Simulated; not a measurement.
Species: Mn. Configuration: [Ar] 3d3 4s2 4d2 (not the ground configuration).

Calculated with a radial shooting solver on a logarithmic mesh with Libxc functionals: scalar-relativistic Kohn-Sham, PBE, spin-polarised, spherical densities, finite nucleus; open shells are filled with parallel spins first; Fermi nuclear charge, rms radius 3.7057 fm.

Energy parts (hartree):
total: -1157.22829
kinetic: 1170.08471
electron-nucleus: -2745.36221
Hartree: 469.26655
exchange-correlation: -51.21733

Orbitals (lengths in bohr, moments of r in powers of bohr; r(max) is where P^2 peaks; r(90%) holds 90 % of the orbital's charge):
| orbital | occ. | eigenvalue (hartree) | <r^4> | r(max) | <r> | r(90%) |
|---|---|---|---|---|---|---|
| 1s up | 1 | -237.0912 | 0.00006403 | 0.03987 | 0.06091 | 0.109 |
| 1s down | 1 | -237.0914 | 0.00006403 | 0.03987 | 0.06091 | 0.109 |
| 2s up | 1 | -28.23751 | 0.01492 | 0.2326 | 0.2796 | 0.434 |
| 2s down | 1 | -28.17707 | 0.01482 | 0.2324 | 0.2792 | 0.433 |
| 2p up | 3 | -24.04516 | 0.01156 | 0.1885 | 0.2474 | 0.406 |
| 2p down | 3 | -23.99912 | 0.01145 | 0.1883 | 0.2469 | 0.405 |
| 3s up | 1 | -3.99087 | 1.024 | 0.7304 | 0.8350 | 1.24 |
| 3s down | 1 | -3.85068 | 1.045 | 0.7313 | 0.8381 | 1.25 |
| 3p up | 3 | -2.82235 | 1.366 | 0.7427 | 0.8749 | 1.34 |
| 3p down | 3 | -2.68547 | 1.415 | 0.7442 | 0.8803 | 1.35 |
| 3d up | 3 | -1.00039 | 3.399 | 0.7216 | 0.9964 | 1.65 |
| 3d down | 0 | -0.87110 | 3.962 | 0.7286 | 1.024 | 1.71 |
| 4s up | 1 | -0.50576 | 73.83 | 2.126 | 2.453 | 3.62 |
| 4s down | 1 | -0.46241 | 77.29 | 2.161 | 2.486 | 3.67 |
| 4d up | 2 | -0.04800 | 2578 | 4.533 | 5.615 | 8.79 |

The highest occupied level is 4d up at -1.306 eV. The configuration is held as typed, so some empty levels lie below it. The spin density at the nucleus is -0.333 e/bohr^3 (1s -0.015, 2s -1.720, 3s 0.920, 4s 0.481).

Cost: the calculation behind this took 0.25 s of wall time on one thread of Arm Neoverse N1. The host was shared, so the time is rough.
